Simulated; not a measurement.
Gas-phase electronic energies from the program, PBE0-D4/def2-TZVP geometries. CBS: MP2 limit from def2 TZ/QZ plus the TZ coupled-cluster correction, frozen cores. This one scheme is used for every species. DFT in def2-TZVPP. HSE06 is defined as in plane-wave codes. One conformer a species, not always the lowest.

Consider the cleavage of the Si–Al bond: `C[SiH2][AlH][F]` + `OB[SiH3]` → `C[SiH2]OB[SiH3]` + `[F][AlH2]`.

```tsv
level	ΔE (kcal/mol)	difference from CCSD(T)/CBS
LDA (SPW92)	-16.4	5.3
PBE-D4	-15.4	6.3
BLYP-D4	-21.0	0.7
r2SCAN-D4	-20.3	1.4
ωB97X-V	-21.2	0.5
PBE-QIDH	-20.3	1.4
BLYP	-19.3	2.4
PBE0	-16.7	5.0
HSE06	-16.6	5.1
CAM-B3LYP	-22.8	-1.1
HF/def2-SVP	-22.5	-0.8
CCSD(T)/def2-SVP	-18.2	3.5
HF/def2-QZVPP	-27.1	-5.4
SCS-MP2/def2-QZVPP	-24.4	-2.7
MP2/CBS(def2)	-23.9	-2.2
CCSD/CBS(def2)	-22.3	-0.6
CCSD(T)/CBS	-21.7	0
```

Largest T1 diagnostic among the species: 0.014.

In def2-TZVPP, CCSD(T) changes the Hartree–Fock value by +5.1 kcal/mol (the triples alone add +0.6 kcal/mol) and MP2 changes it by +3.0 kcal/mol. Leaving LDA and LC-ωPBE aside and taking each functional with its dispersion term where it has one, the values, not all of them listed here, spread over 8.8 kcal/mol, from BHLYP-D4 to PBE-D4. LDA lies −1.7 kcal/mol from PBE without D4.

CCSD(T)/CBS has its own doubt, a few kJ/mol and more with outer-core shells, so smaller differences from it don't rank the levels.

Wall times of runs on species here (4 to 14 atoms): BLYP-D4/def2-TZVPP single point (4 runs), 0.3 to 2.9 s each; PBE0-D4/def2-TZVPP single point (4 runs), 0.3 to 4.1 s each; wB97X-V/def2-TZVPP single point (4 runs), 0.85 to 12 s each; PBE0-D4/def2-TZVP vibrational analysis (4 runs), 3 s to 2.9 min each. They ran on 2 to 4 threads of Arm Neoverse V1 or Arm Neoverse V2. The hosts were shared, so the times are rough. The program was a development build.
